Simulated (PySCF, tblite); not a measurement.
Parent: `[CH3:1][O:2][C:3](=[O:4])[c:5]1[cH:6][p:7][cH:8][p:9][cH:10]1` with C1–O2–C3–O4 0°, O2–C3–C5–C6 3°, C6H6O2P2.

The geometries are computed with GFN2-xTB (gas phase). One conformer each, not checked by frequencies here.

```
coordinate of the parent    value
                   C1–O2  1.419 Å
                   O2–C3  1.339 Å
                   C3=O4  1.206 Å
                   C3–C5  1.498 Å
                   C5–C6  1.387 Å
                   C6–P7  1.733 Å
                   P7–C8  1.730 Å
                   C8–P9  1.731 Å
                  P9–C10  1.731 Å
                  C5–C10  1.388 Å
                C1–O2–C3   116.2°
                O2–C3–O4   123.1°
                O2–C3–C5   113.0°
                O4–C3–C5   123.9°
                C3–C5–C6   118.9°
               C3–C5–C10   114.9°
               C6–C5–C10   126.2°
                C5–C6–P7   128.0°
                C6–P7–C8   102.9°
                P7–C8–P9   131.7°
               C8–P9–C10   102.6°
               C5–C10–P9   128.5°
```

Q: How does the shared frame change in `[CH:1]#[C:2][c:3]1[p:4][cH:5][p:6][cH:7][c:8]1[C:9](=[O:10])[O:11][CH3:12]` with C7–C8–C9–O10 -53°, C8–C9–O11–C12 179°, C8H6O2P2? Atoms pair as C1 = C12, O2 = O11, C3 = C9, O4 = O10, C5 = C8, C6 = C3, P7 = P4, C8 = C5, P9 = P6, C10 = C7 (parent first).

A: 
```json
{"parent": "C1–O2", "relative": "C12–O11", "value in the relative": "1.420 Å", "change": "+0.001"}
{"parent": "O2–C3", "relative": "O11–C9", "value in the relative": "1.336 Å", "change": "-0.003"}
{"parent": "C3=O4", "relative": "C9=O10", "value in the relative": "1.203 Å", "change": "-0.003"}
{"parent": "C3–C5", "relative": "C9–C8", "value in the relative": "1.500 Å", "change": "+0.002"}
{"parent": "C5–C6", "relative": "C8–C3", "value in the relative": "1.398 Å", "change": "+0.011"}
{"parent": "C6–P7", "relative": "C3–P4", "value in the relative": "1.758 Å", "change": "+0.025"}
{"parent": "P7–C8", "relative": "P4–C5", "value in the relative": "1.726 Å", "change": "-0.004"}
{"parent": "C8–P9", "relative": "C5–P6", "value in the relative": "1.731 Å", "change": "0.000"}
{"parent": "P9–C10", "relative": "P6–C7", "value in the relative": "1.735 Å", "change": "+0.004"}
{"parent": "C5–C10", "relative": "C8–C7", "value in the relative": "1.382 Å", "change": "-0.006"}
{"parent": "C1–O2–C3", "relative": "C12–O11–C9", "value in the relative": "116.2°", "change": "0.0"}
{"parent": "O2–C3–O4", "relative": "O11–C9–O10", "value in the relative": "124.2°", "change": "+1.1"}
{"parent": "O2–C3–C5", "relative": "O11–C9–C8", "value in the relative": "111.4°", "change": "-1.6"}
{"parent": "O4–C3–C5", "relative": "O10–C9–C8", "value in the relative": "124.4°", "change": "+0.5"}
{"parent": "C3–C5–C6", "relative": "C9–C8–C3", "value in the relative": "117.7°", "change": "-1.2"}
{"parent": "C3–C5–C10", "relative": "C9–C8–C7", "value in the relative": "115.3°", "change": "+0.4"}
{"parent": "C6–C5–C10", "relative": "C3–C8–C7", "value in the relative": "126.9°", "change": "+0.7"}
{"parent": "C5–C6–P7", "relative": "C8–C3–P4", "value in the relative": "126.7°", "change": "-1.3"}
{"parent": "C6–P7–C8", "relative": "C3–P4–C5", "value in the relative": "102.8°", "change": "-0.1"}
{"parent": "P7–C8–P9", "relative": "P4–C5–P6", "value in the relative": "132.5°", "change": "+0.8"}
{"parent": "C8–P9–C10", "relative": "C5–P6–C7", "value in the relative": "102.3°", "change": "-0.3"}
{"parent": "C5–C10–P9", "relative": "C8–C7–P6", "value in the relative": "128.7°", "change": "+0.2"}
```

Of the parent's bonds, C6–P7 changes most (+0.025 Å). Bonds of the relative outside the shared frame: C1≡C2 1.202, C2–C3 1.413 Å.

Q: How does the shared frame change in `[CH3:1][O:2][C:3](=[O:4])[c:5]1[cH:6][p:7][cH:8][p:9][c:10]1[SiH3:11]` with C1–O2–C3–O4 0°, O2–C3–C5–C6 0°, C6H8O2P2Si? Atoms pair as C1 = C1, O2 = O2, C3 = C3, O4 = O4, C5 = C5, C6 = C6, P7 = P7, C8 = C8, P9 = P9, C10 = C10 (parent first).

A: 
| parent | relative | value in the relative | change |
| --- | --- | --- | --- |
| C1–O2 | C1–O2 | 1.421 Å | +0.002 |
| O2–C3 | O2–C3 | 1.330 Å | -0.009 |
| C3=O4 | C3=O4 | 1.217 Å | +0.011 |
| C3–C5 | C3–C5 | 1.478 Å | -0.020 |
| C5–C6 | C5–C6 | 1.392 Å | +0.005 |
| C6–P7 | C6–P7 | 1.729 Å | -0.004 |
| P7–C8 | P7–C8 | 1.731 Å | +0.001 |
| C8–P9 | C8–P9 | 1.729 Å | -0.002 |
| P9–C10 | P9–C10 | 1.745 Å | +0.014 |
| C5–C10 | C5–C10 | 1.389 Å | +0.001 |
| C1–O2–C3 | C1–O2–C3 | 116.1° | -0.1 |
| O2–C3–O4 | O2–C3–O4 | 122.1° | -1.0 |
| O2–C3–C5 | O2–C3–C5 | 115.4° | +2.4 |
| O4–C3–C5 | O4–C3–C5 | 122.6° | -1.3 |
| C3–C5–C6 | C3–C5–C6 | 117.7° | -1.2 |
| C3–C5–C10 | C3–C5–C10 | 113.9° | -1.0 |
| C6–C5–C10 | C6–C5–C10 | 128.4° | +2.2 |
| C5–C6–P7 | C5–C6–P7 | 128.6° | +0.6 |
| C6–P7–C8 | C6–P7–C8 | 102.0° | -0.9 |
| P7–C8–P9 | P7–C8–P9 | 131.7° | 0.0 |
| C8–P9–C10 | C8–P9–C10 | 104.5° | +1.9 |
| C5–C10–P9 | C5–C10–P9 | 124.8° | -3.7 |

Of the parent's bonds, C3–C5 changes most (-0.020 Å). Bonds of the relative outside the shared frame: C10–Si11 1.907 Å.

Q: How does the shared frame change in `[CH3:1][O:2][C:3](=[O:4])[c:5]1[cH:6][p:7][cH:8][p:9][c:10]1[Cl:11]` with C1–O2–C3–O4 -2°, O2–C3–C5–C6 112°, C6H5ClO2P2? Atoms pair as C1 = C1, O2 = O2, C3 = C3, O4 = O4, C5 = C5, C6 = C10, P7 = P9, C8 = C8, P9 = P7, C10 = C6 (parent first).

A: 
| parent | relative | value in the relative | change |
| --- | --- | --- | --- |
| C1–O2 | C1–O2 | 1.422 Å | +0.003 |
| O2–C3 | O2–C3 | 1.333 Å | -0.006 |
| C3=O4 | C3=O4 | 1.201 Å | -0.005 |
| C3–C5 | C3–C5 | 1.506 Å | +0.008 |
| C5–C6 | C5–C10 | 1.386 Å | -0.001 |
| C6–P7 | C10–P9 | 1.747 Å | +0.014 |
| P7–C8 | P9–C8 | 1.727 Å | -0.003 |
| C8–P9 | C8–P7 | 1.730 Å | -0.001 |
| P9–C10 | P7–C6 | 1.735 Å | +0.004 |
| C5–C10 | C5–C6 | 1.384 Å | -0.004 |
| C1–O2–C3 | C1–O2–C3 | 116.3° | +0.1 |
| O2–C3–O4 | O2–C3–O4 | 124.7° | +1.6 |
| O2–C3–C5 | O2–C3–C5 | 111.0° | -2.0 |
| O4–C3–C5 | O4–C3–C5 | 124.3° | +0.4 |
| C3–C5–C6 | C3–C5–C10 | 118.3° | -0.6 |
| C3–C5–C10 | C3–C5–C6 | 115.8° | +0.9 |
| C6–C5–C10 | C10–C5–C6 | 125.9° | -0.3 |
| C5–C6–P7 | C5–C10–P9 | 128.9° | +0.9 |
| C6–P7–C8 | C10–P9–C8 | 101.7° | -1.2 |
| P7–C8–P9 | P9–C8–P7 | 132.7° | +1.0 |
| C8–P9–C10 | C8–P7–C6 | 102.5° | -0.1 |
| C5–C10–P9 | C5–C6–P7 | 128.4° | -0.1 |

Of the parent's bonds, C6–P7 changes most (+0.014 Å). Bonds of the relative outside the shared frame: C10–Cl11 1.738 Å.

Q: How does the shared frame change in `[CH3:1][O:2][C:3](=[O:4])[c:5]1[cH:6][p:7][cH:8][p:9][c:10]1[CH:11]=[O:12]` with C1–O2–C3–O4 9°, O2–C3–C5–C6 -93°, P9–C10–C11–O12 179°, C7H6O3P2? Atoms pair as C1 = C1, O2 = O2, C3 = C3, O4 = O4, C5 = C5, C6 = C10, P7 = P9, C8 = C8, P9 = P7, C10 = C6 (parent first).

A: 
```json
{"parent": "C1–O2", "relative": "C1–O2", "value in the relative": "1.422 Å", "change": "+0.003"}
{"parent": "O2–C3", "relative": "O2–C3", "value in the relative": "1.333 Å", "change": "-0.006"}
{"parent": "C3=O4", "relative": "C3=O4", "value in the relative": "1.201 Å", "change": "-0.005"}
{"parent": "C3–C5", "relative": "C3–C5", "value in the relative": "1.511 Å", "change": "+0.013"}
{"parent": "C5–C6", "relative": "C5–C10", "value in the relative": "1.399 Å", "change": "+0.012"}
{"parent": "C6–P7", "relative": "C10–P9", "value in the relative": "1.753 Å", "change": "+0.020"}
{"parent": "P7–C8", "relative": "P9–C8", "value in the relative": "1.726 Å", "change": "-0.004"}
{"parent": "C8–P9", "relative": "C8–P7", "value in the relative": "1.730 Å", "change": "-0.001"}
{"parent": "P9–C10", "relative": "P7–C6", "value in the relative": "1.741 Å", "change": "+0.010"}
{"parent": "C5–C10", "relative": "C5–C6", "value in the relative": "1.377 Å", "change": "-0.011"}
{"parent": "C1–O2–C3", "relative": "C1–O2–C3", "value in the relative": "115.6°", "change": "-0.6"}
{"parent": "O2–C3–O4", "relative": "O2–C3–O4", "value in the relative": "125.5°", "change": "+2.4"}
{"parent": "O2–C3–C5", "relative": "O2–C3–C5", "value in the relative": "110.7°", "change": "-2.3"}
{"parent": "O4–C3–C5", "relative": "O4–C3–C5", "value in the relative": "123.5°", "change": "-0.4"}
{"parent": "C3–C5–C6", "relative": "C3–C5–C10", "value in the relative": "117.4°", "change": "-1.5"}
{"parent": "C3–C5–C10", "relative": "C3–C5–C6", "value in the relative": "115.7°", "change": "+0.8"}
{"parent": "C6–C5–C10", "relative": "C10–C5–C6", "value in the relative": "126.9°", "change": "+0.7"}
{"parent": "C5–C6–P7", "relative": "C5–C10–P9", "value in the relative": "127.1°", "change": "-0.9"}
{"parent": "C6–P7–C8", "relative": "C10–P9–C8", "value in the relative": "103.0°", "change": "+0.1"}
{"parent": "P7–C8–P9", "relative": "P9–C8–P7", "value in the relative": "131.9°", "change": "+0.2"}
{"parent": "C8–P9–C10", "relative": "C8–P7–C6", "value in the relative": "102.9°", "change": "+0.3"}
{"parent": "C5–C10–P9", "relative": "C5–C6–P7", "value in the relative": "128.1°", "change": "-0.4"}
```

Of the parent's bonds, C6–P7 changes most (+0.020 Å). Bonds of the relative outside the shared frame: C10–C11 1.460, C11=O12 1.206 Å.

Q: How does the shared frame change in `[CH3:1][O:2][C:3](=[O:4])[c:5]1[cH:6][p:7][cH:8][p:9][c:10]1[CH3:11]` with C1–O2–C3–O4 0°, O2–C3–C5–C6 57°, C7H8O2P2? Atoms pair as C1 = C1, O2 = O2, C3 = C3, O4 = O4, C5 = C5, C6 = C6, P7 = P7, C8 = C8, P9 = P9, C10 = C10 (parent first).

A: 
```json
{"parent": "C1–O2", "relative": "C1–O2", "value in the relative": "1.420 Å", "change": "+0.001"}
{"parent": "O2–C3", "relative": "O2–C3", "value in the relative": "1.339 Å", "change": "0.000"}
{"parent": "C3=O4", "relative": "C3=O4", "value in the relative": "1.204 Å", "change": "-0.002"}
{"parent": "C3–C5", "relative": "C3–C5", "value in the relative": "1.500 Å", "change": "+0.002"}
{"parent": "C5–C6", "relative": "C5–C6", "value in the relative": "1.387 Å", "change": "0.000"}
{"parent": "C6–P7", "relative": "C6–P7", "value in the relative": "1.732 Å", "change": "-0.001"}
{"parent": "P7–C8", "relative": "P7–C8", "value in the relative": "1.728 Å", "change": "-0.002"}
{"parent": "C8–P9", "relative": "C8–P9", "value in the relative": "1.726 Å", "change": "-0.005"}
{"parent": "P9–C10", "relative": "P9–C10", "value in the relative": "1.750 Å", "change": "+0.019"}
{"parent": "C5–C10", "relative": "C5–C10", "value in the relative": "1.391 Å", "change": "+0.003"}
{"parent": "C1–O2–C3", "relative": "C1–O2–C3", "value in the relative": "116.1°", "change": "-0.1"}
{"parent": "O2–C3–O4", "relative": "O2–C3–O4", "value in the relative": "123.6°", "change": "+0.5"}
{"parent": "O2–C3–C5", "relative": "O2–C3–C5", "value in the relative": "110.9°", "change": "-2.1"}
{"parent": "O4–C3–C5", "relative": "O4–C3–C5", "value in the relative": "125.5°", "change": "+1.6"}
{"parent": "C3–C5–C6", "relative": "C3–C5–C6", "value in the relative": "114.6°", "change": "-4.3"}
{"parent": "C3–C5–C10", "relative": "C3–C5–C10", "value in the relative": "117.9°", "change": "+3.0"}
{"parent": "C6–C5–C10", "relative": "C6–C5–C10", "value in the relative": "127.4°", "change": "+1.2"}
{"parent": "C5–C6–P7", "relative": "C5–C6–P7", "value in the relative": "128.9°", "change": "+0.9"}
{"parent": "C6–P7–C8", "relative": "C6–P7–C8", "value in the relative": "102.2°", "change": "-0.7"}
{"parent": "P7–C8–P9", "relative": "P7–C8–P9", "value in the relative": "131.8°", "change": "+0.1"}
{"parent": "C8–P9–C10", "relative": "C8–P9–C10", "value in the relative": "104.1°", "change": "+1.5"}
{"parent": "C5–C10–P9", "relative": "C5–C10–P9", "value in the relative": "125.6°", "change": "-2.9"}
```

Of the parent's bonds, P9–C10 changes most (+0.019 Å). Bonds of the relative outside the shared frame: C10–C11 1.503 Å.
